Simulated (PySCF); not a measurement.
# Cm⁵⁵⁺: ionisation energy

Cm⁵⁵⁺ [Kr] 4d5 (6S) → Cm⁵⁶⁺ [Kr] 4d4 (5D), as a difference of total energies. All numbers are calculated (PySCF 2.14, scalar relativity by spin-free X2C-1e, in an uncontracted even-tempered set (18 s from 7.7 bohr⁻², ratio 2.5; 14 p from 10 bohr⁻², ratio 2.5; 8 d from 10 bohr⁻², ratio 2.5; 4 f from 45 bohr⁻², ratio 2.7; 3 g from 67 bohr⁻², ratio 2.7)). The calculations carry no spin-orbit coupling.

```json
{"method": "UHF", "ionisation energy (eV)": "3403.9"}
{"method": "TPSS", "ionisation energy (eV)": "3402.8"}
{"method": "M06-L", "ionisation energy (eV)": "3405.6"}
```

Spin-orbit coupling is strong in these open shells (close to jj coupling). The scalar numbers leave it out and a first-order estimate fails, so it can dominate the gap to the real levels.

Breit and QED terms and the two-electron picture change are absent.

For comparison: 3360 ± 5 eV (theoretical estimate listed by NIST; NIST Atomic Spectra Database, ionization energies).
